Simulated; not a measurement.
## One arrangement of a pair

The pair of CH₃Cl (SMILES CCl, atoms 1–5) and AlSi₂H₇O₃ (SMILES [SiH3]O[Al](O)O[SiH3], atoms 6–18), both closed shells, in one local arrangement (a lower one may exist), relaxed at PBE0-D4/def2-TZVP:

```json
{"atom": "C1", "x (Å)": "0.1449", "y (Å)": "-0.6333", "z (Å)": "-2.7669"}
{"atom": "Cl2", "x (Å)": "-0.9634", "y (Å)": "-1.1114", "z (Å)": "-1.4413"}
{"atom": "H3", "x (Å)": "-0.2206", "y (Å)": "-1.1123", "z (Å)": "-3.6706"}
{"atom": "H4", "x (Å)": "1.1349", "y (Å)": "-0.9850", "z (Å)": "-2.4866"}
{"atom": "H5", "x (Å)": "0.1114", "y (Å)": "0.4499", "z (Å)": "-2.8452"}
{"atom": "Si6", "x (Å)": "-1.4752", "y (Å)": "-1.2433", "z (Å)": "2.8954"}
{"atom": "O7", "x (Å)": "-0.3962", "y (Å)": "-1.1234", "z (Å)": "1.6968"}
{"atom": "Al8", "x (Å)": "0.5187", "y (Å)": "-0.4778", "z (Å)": "0.4338"}
{"atom": "O9", "x (Å)": "1.9147", "y (Å)": "-1.2882", "z (Å)": "-0.1160"}
{"atom": "O10", "x (Å)": "0.5149", "y (Å)": "1.1868", "z (Å)": "0.1572"}
{"atom": "Si11", "x (Å)": "0.5188", "y (Å)": "2.7173", "z (Å)": "-0.3449"}
{"atom": "H12", "x (Å)": "-1.0938", "y (Å)": "-2.3481", "z (Å)": "3.8166"}
{"atom": "H13", "x (Å)": "-2.8296", "y (Å)": "-1.5380", "z (Å)": "2.3483"}
{"atom": "H14", "x (Å)": "-1.5543", "y (Å)": "0.0191", "z (Å)": "3.6810"}
{"atom": "H15", "x (Å)": "2.1285", "y (Å)": "-2.1607", "z (Å)": "0.2094"}
{"atom": "H16", "x (Å)": "-0.5062", "y (Å)": "3.5192", "z (Å)": "0.3763"}
{"atom": "H17", "x (Å)": "1.8498", "y (Å)": "3.3493", "z (Å)": "-0.1386"}
{"atom": "H18", "x (Å)": "0.2028", "y (Å)": "2.7798", "z (Å)": "-1.8048"}
```

Computed with an electronic-structure code (basis: def2-TZVPPD, with def2-QZVPPD for the basis limit); correlated methods freeze the cores. B3LYP uses VWN-RPA correlation. Extrapolation: Hartree–Fock as exp(−7.88 √X), correlation as X^−2.97. Interaction energies count from these two fragments, frozen as in the pair, with the counterpoise correction; negative means bound.

(1) What is the interaction energy by CCSD(T) at an estimated basis limit (MP2 extrapolated from triple and quadruple zeta, plus CCSD(T) − MP2 in triple zeta)? (Judge from chemistry; the value comes from the calculation.)

T1 diagnostic: at most 0.013.

## Answers

(1) By the calculation: -69.0 kJ/mol. Hartree–Fock alone gives -42.5 kJ/mol at the basis limit. It counts from the two fragments frozen as in the pair.

The same quantity by other methods in triple zeta, and each one's difference from that estimate:
```tsv
method	E_int (kJ/mol)	difference
PBE-D4	-69.8	-0.8
revPBE-D4	-68.6	0.4
BLYP-D4	-64.7	4.3
r2SCAN-D4	-74.1	-5.0
B97M-V	-71.0	-1.9
PBE0-D4	-73.7	-4.6
B3LYP-D4	-69.4	-0.4
HSE06-D4	-73.0	-4.0
wB97X-V	-70.3	-1.3
wB97M-V	-71.5	-2.4
B2PLYP	-53.5	15.6
HF	-41.8	27.2
MP2	-63.0	6.1
CCSD	-59.0	10.0
CCSD(T)	-62.7	6.3
```
Differences are method less estimate.

Energy to bend the free fragments (PBE0-D4 minima) into their shapes in the pair, CCSD(T)/def2-TZVPPD: CH₃Cl 0.4 kJ/mol; AlSi₂H₇O₃ 16.1 kJ/mol. This must be added to the interaction energy to get the binding energy from relaxed fragments.

Basis-set superposition shift (counterpoise-corrected less uncorrected): CCSD(T) 8.3; MP2 8.0; HF 0.9; PBE0-D4 1.1; wB97M-V 1.1 kJ/mol.

For scale, one of the runs: CCSD(T)/def2-TZVPPD, 522 basis functions, launched by `dft run in.yaml --threads 4 --pin off --events-out ev --progress --plain --max-ram 66560MiB --backend cuda --devices 0, --max-vram 37GiB`. The run took 4.1 min on 4 CPU threads and a share of one NVIDIA H100 (shared host), with 3 GiB of host memory at its peak.
